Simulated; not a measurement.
Values are calculated unless marked as measured or tabulated.
Ti, configuration [Ar] 3d1.5 4s2 4p0.5 (fractional occupations, a model configuration). Level of theory: scalar-relativistic Kohn-Sham, r2SCAN, spin-unpolarised, spherical densities, finite nucleus; meta-GGA in the generalised Kohn-Sham scheme; Fermi nuclear charge, rms radius 3.5921 fm (a radial shooting solver on a logarithmic mesh with Libxc functionals).

Unscreened Slater integrals over Kohn-Sham orbitals (cm^-1).

integral    value
F0(4p,4p)   45709
F2(4p,4p)   23849
F0(4p,4s)   50768
G1(4p,4s)   32449
F0(4p,3d)   58750
F2(4p,3d)   13470
G1(4p,3d)  6954.9
G3(4p,3d)  5294.0
F0(4p,3p)   60187
F2(4p,3p)  9441.1
G0(4p,3p)  2169.3
G2(4p,3p)  2474.4
F0(4s,4s)   58283
F0(4s,3d)   72517
G2(4s,3d)   11034
F0(4s,3p)   75100
G1(4s,3p)  4249.9
F0(3d,3d)  138320
F2(3d,3d)   62605
F4(3d,3d)   38708
F0(3d,3p)  157590
F2(3d,3p)   73156
G1(3d,3p)   91017
G3(3d,3p)   54630
F0(3p,3p)  184260
F2(3p,3p)   92727

Derived for the open shells (J is the average intra-shell exchange parameter used in DFT+U). 3d: Racah B = F2/49 - 5 F4/441 = 838.8 cm^-1, C = 35 F4/441 = 3072 cm^-1, C/B = 3.66, F4/F2 = 0.618, J = (F2 + F4)/14 = 7237 cm^-1. 4p: J = F2/5 = 4770 cm^-1.

The calculation behind this took 0.09 s of wall time on one thread (processor not recorded).
